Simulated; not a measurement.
Reaction (formal loss of a carbene): `FCOC[SiH3]` → `FCO[SiH3]` + `[CH2]` (triplet)

Gas-phase electronic energies from the program, PBE0-D4/def2-TZVP geometries. CCSD(T)/CBS is the MP2 limit (def2-TZVPP, def2-QZVPP) plus CCSD(T) − MP2 in def2-TZVPP, frozen cores. This one scheme is used for every species. Functionals use def2-TZVPP. Triplets are unrestricted, without spin–orbit coupling. One conformer a species, not always the lowest.

`FCOC[SiH3]`:

```xyz
12

F     1.198    0.969    1.213
C     0.255    0.098    1.740
O    -0.891    0.118    1.008
C    -0.806   -0.530   -0.259
Si    0.263    0.330   -1.579
H     0.014    0.446    2.746
H     0.728   -0.893    1.752
H    -1.832   -0.569   -0.632
H    -0.479   -1.571   -0.124
H    -0.016    1.787   -1.599
H    -0.145   -0.267   -2.882
H     1.712    0.082   -1.384
```

`FCO[SiH3]`:

Cartesian coordinates in Å:
```
F -1.863 0.436 -0.493
C -0.719 1.137 -0.174
O 0.396 0.430 -0.536
Si 0.815 -1.038 0.115
H -0.738 2.074 -0.736
H -0.755 1.319 0.908
H 0.544 -1.015 1.578
H 2.262 -1.194 -0.152
H 0.058 -2.149 -0.510
```

`[CH2]` (triplet):

Z-matrix (Å, degrees):
```
C
H 1 1.079
H 1 1.079 2 134.9
```

| level | ΔE (eV) | difference from CCSD(T)/CBS |
| --- | --- | --- |
| PBE-D4 | 3.26 | 0.25 |
| PBE0-D4 | 3.09 | 0.08 |
| ωB97X-V | 3.19 | 0.18 |
| PBE | 3.18 | 0.17 |
| r2SCAN | 2.82 | -0.19 |
| SCS-MP2/def2-TZVPP | 2.98 | -0.03 |
| CCSD(T)/def2-TZVPP | 2.91 | -0.10 |
| MP2/def2-QZVPP | 3.01 | 0.00 |
| SCS-MP2/def2-QZVPP | 3.04 | 0.03 |
| MP2/CBS(def2) | 3.06 | 0.05 |
| CCSD(T)/CBS | 3.01 | 0 |

Largest T1 diagnostic among the species: 0.012.

From PBE to PBE0 (25 % exact exchange), in def2-TZVPP and without D4, ΔE moves by −0.16 eV. In def2-TZVPP, CCSD(T) changes the Hartree–Fock value by +1.56 eV (the triples alone add +0.14 eV) and MP2 changes it by +1.61 eV. The D4 term adds +0.12 eV with B3LYP and +0.06 eV with PBE0; it sums over pairs of atoms, weighted by their polarisabilities, and B3LYP, whose exchange is more repulsive, gets the larger term.

B3LYP here is the variant with VWN-RPA as its local correlation; programs differ in this.

CCSD(T)/CBS has its own doubt, a few kJ/mol and more with outer-core shells, so smaller differences from it don't rank the levels.

Wall-clock times of runs on species here (3 to 12 atoms): PBE-D4/def2-TZVPP single point (3 runs), 0.5 to 2.9 s each on 2 to 4 threads; PBE0-D4/def2-TZVPP single point (3 runs), 0.5 to 4 s each on 2 to 4 threads; wB97X-V/def2-TZVPP single point (3 runs), 0.96 to 9.5 s each on 2 to 4 threads; PBE0-D4/def2-TZVP relaxation (3 runs), 2.4 to 45 s each on 2 to 4 threads; PBE0-D4/def2-TZVP vibrational analysis (2 runs), 1.9 s to 2 min each on 2 threads; CCSD(T)/def2-TZVPP single point (3 runs), 1 s to 3.9 min each on 2 to 4 threads. They ran on AMD EPYC 7R13 or Arm Neoverse V1. The hosts were shared, so the times are rough. The program was a development build.
